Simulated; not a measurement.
Relaxation path of [trisilane]+ (intended: bonds 8 H–Si, 2 Si–Si) (flat 2D drawing taken as the geometry). Level of theory: PBE/def2-TZVP, unrestricted.

```xyz
11

Si    -2.3165    -0.0001     0.0000
Si    -0.0001    -0.0001     0.0000
Si     2.3162    -0.0001     0.0000
H     -3.7803    -0.0001     0.0000
H     -2.3165     1.4651     0.0000
H     -2.3165    -1.4654     0.0000
H     -0.0001    -1.4732     0.0000
H     -0.0001     1.4728     0.0000
H      3.7814    -0.0001     0.0000
H      2.3162     1.4651     0.0000
H      2.3162    -1.4638     0.0000
```
Charge +1, spin multiplicity 2.

Energy above the end point at the optimiser's evaluations (trial steps that it rejected included):

```csv
evaluation,kcal/mol
1,73.24
4,39.41
6,22.36
9,10.71
11,8.98
14,7.73
16,6.86
19,5.58
22,4.55
24,3.96
27,3.20
29,2.76
32,2.18
35,1.69
37,1.40
40,1.01
42,0.77
45,0.46
47,0.26
50,0.00
```

Distances along the way (Å):

```csv
evaluation,H8–H11,Si2–Si3
1,3.74,2.32
10,3.85,4.46
20,6.33,7.39
30,9.14,10.42
40,12.02,13.45
50,14.95,16.48
```

Outcome: it ends as separated H5Si2 + H3Si (closest contact H8···H11 14.9 Å, total charge +1); no bound minimum reached, the pieces drift apart (imaginary modes left, in cm⁻¹: 3092i, 44i; the symmetry of the start may hold them in an orientation that does not bind) (Cs). <S²> is 1.28 against 0.75 for a pure state, so the energy is that of a mixture of spin states. An imaginary wavenumber of thousands of cm⁻¹ is too large for a motion of nuclei on one smooth surface; it usually comes from a determinant near an instability or a crossing of states. The energy is still falling when the optimiser stops, so the end point is not the dissociation limit. A cation and a neutral piece would not repel at this range: the long tail points to PBE's delocalisation error, which spreads the charge over both pieces so that they push each other apart.
